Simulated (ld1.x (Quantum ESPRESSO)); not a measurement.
**Plane-wave convergence, TM semilocal potential for radium**

radium, norm-conserving Troullier–Martins (semilocal form), made with ld1.x (Quantum ESPRESSO) 7.5 (LDA (PZ), scalar-relativistic). Core [Rn], reference 6d0 7s1 7p0 (charge +1). Waves: 7s (bound): rc 3.50 bohr; 6d (bound, empty): rc 2.75 bohr; 7p (bound, empty): rc 4.20 bohr. Local part: the p channel. Core correction: Bessel-smoothed model core inside 1.30 bohr.

The pseudo-atom Hamiltonian at the reference potential is diagonalised in spherical Bessel functions j_l(qr) that vanish at 20 bohr, with q² up to the cutoff. All-electron valence levels (Ry): 7s -0.5850, 6d -0.4653, 7p -0.3514.

Question: How do the lowest levels (Ry) of each channel move with the cutoff, and are there ghosts?

Answer:

```csv
cutoff (Ry),s #1,s #2,d #1,d #2,p #1,p #2,Σ f·Δε (mRy)
8,-0.5845,-0.1889,-0.4650,-0.1356,-0.3512,-0.1173,0.6
10,-0.5846,-0.1890,-0.4650,-0.1356,-0.3513,-0.1173,0.4
12,-0.5849,-0.1890,-0.4651,-0.1356,-0.3514,-0.1174,0.1
400,-0.5850,-0.1891,-0.4653,-0.1357,-0.3514,-0.1174,0.0
```

Result: no extra level below or beside the all-electron valence levels (s, d, p tested); the semilocal form is local in each channel, so this says nothing of the separable form that plane-wave codes build from it; 10 mRy is reached at 6 Ry and 1 mRy at 8 Ry.

The calculation behind this took 1.8 s on one thread (processor not recorded).
